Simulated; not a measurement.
Species: Cf14+. Configuration: [Hg] 5f3 6p1.

Method: non-relativistic Kohn-Sham, LB94 model potential, spin-polarised, spherical densities, point nucleus; open shells are filled with parallel spins first (spin-orbit coupling, left out, can overturn this in heavy ions); relativity is left out, which matters for an element this heavy; computed with a radial shooting solver on a logarithmic mesh with Libxc functionals.

Energy parts (hartree):
| part | energy |
|---|---|
| kinetic | 29808.9158 |
| electron-nucleus | -69866.9028 |
| Hartree | 10765.4160 |
(The LB94 potential has no energy functional, so no total or exchange-correlation energy is given.)

Orbitals (lengths in bohr, moments of r in powers of bohr; r(max) is where P^2 peaks):
| orbital | occ. | eigenvalue (hartree) | <r> | r(max) |
|---|---|---|---|---|
| 1s up | 1 | -4228.695 | 0.01541 | 0.01024 |
| 1s down | 1 | -4228.695 | 0.01541 | 0.01024 |
| 2s up | 1 | -751.8496 | 0.06434 | 0.05529 |
| 2s down | 1 | -751.8494 | 0.06434 | 0.05529 |
| 2p up | 3 | -729.6328 | 0.05419 | 0.04275 |
| 2p down | 3 | -729.6311 | 0.05419 | 0.04275 |
| 3s up | 1 | -201.2259 | 0.1593 | 0.1488 |
| 3s down | 1 | -201.2097 | 0.1593 | 0.1488 |
| 3p up | 3 | -190.1235 | 0.1508 | 0.1392 |
| 3p down | 3 | -190.1094 | 0.1508 | 0.1392 |
| 3d up | 5 | -169.2936 | 0.1303 | 0.1082 |
| 3d down | 5 | -169.2855 | 0.1303 | 0.1081 |
| 4s up | 1 | -59.91354 | 0.3362 | 0.3222 |
| 4s down | 1 | -59.90711 | 0.3363 | 0.3222 |
| 4p up | 3 | -54.64754 | 0.3344 | 0.3182 |
| 4p down | 3 | -54.64021 | 0.3344 | 0.3183 |
| 4d up | 5 | -44.78288 | 0.3279 | 0.3047 |
| 4d down | 5 | -44.77293 | 0.3280 | 0.3048 |
| 4f up | 7 | -31.04129 | 0.3093 | 0.2542 |
| 4f down | 7 | -31.02538 | 0.3094 | 0.2543 |
| 5s up | 1 | -20.49348 | 0.6715 | 0.6461 |
| 5s down | 1 | -20.46195 | 0.6710 | 0.6457 |
| 5p up | 3 | -18.33589 | 0.6924 | 0.6612 |
| 5p down | 3 | -18.30258 | 0.6919 | 0.6608 |
| 5d up | 5 | -14.47751 | 0.7427 | 0.6958 |
| 5d down | 5 | -14.44107 | 0.7419 | 0.6954 |
| 5f up | 3 | -9.72108 | 0.8638 | 0.7758 |
| 5f down | 0 | -9.67939 | 0.8620 | 0.7750 |
| 6s up | 1 | -9.51534 | 1.264 | 1.243 |
| 6s down | 1 | -9.45908 | 1.262 | 1.241 |
| 6p up | 1 | -8.67052 | 1.327 | 1.303 |
| 6p down | 0 | -8.61192 | 1.325 | 1.301 |

The highest occupied level is 6p up at -235.94 eV. The configuration is held as typed, so some empty levels lie below it. Summed over all electrons, <r^2> = 22.70 bohr^2, which gives a Langevin (diamagnetic) susceptibility term of -18 x 10^-6 cm^3/mol.

The calculation behind this took 0.32 s (wall time) on one thread (processor not recorded).
